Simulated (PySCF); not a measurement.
Lowest empty level (eV) of eight silicon and germanium compounds: PBE beside B3LYP, computed with PySCF for isolated molecules in the bases named; differences from unrounded values. The eight are the first of their class met in an unordered collection, after screening for sound electronic states; none was chosen by its value. Each molecule has one DFT geometry for both levels.

| molecule | basis | B3LYP | PBE | difference |
|---|---|---|---|---|
| C₃H₉NSi₂, SMILES C(#N)CC[SiH2][SiH3] | def2-TZVP | -0.49 | -1.13 | -0.64 |
| C3H9FSi2, SMILES F[SiH2]C1([SiH3])CC1 | def2-TZVP | -0.10 | -0.76 | -0.66 |
| C₃H₈FNSi, SMILES C=C[Si@H](F)NC | def2-TZVP | -0.83 | -1.62 | -0.79 |
| CH5ClFNSi, SMILES NC[Si@H](F)Cl | def2-TZVP | 0.00 | -0.63 | -0.62 |
| CH8ClFSi3, SMILES C[Si@H](Cl)[Si@@H](F)[SiH3] | def2-TZVP | -1.34 | -2.04 | -0.70 |
| C₂H₇FO₂Si, SMILES F[Si@@H]([C@H](O)C)O | def2-TZVP | 0.08 | -0.45 | -0.53 |
| CH₃F₃OSi, SMILES F[Si](F)(CO)F | def2-TZVP | -0.07 | -0.67 | -0.60 |
| C₂H₈OSi₂, SMILES O([SiH2]C=C)[SiH3] | def2-TZVP | -0.70 | -1.51 | -0.81 |

PBE lies below B3LYP in 8 and above it in 0 of the eight; the mean signed difference is -0.67 and the largest -0.81 eV.
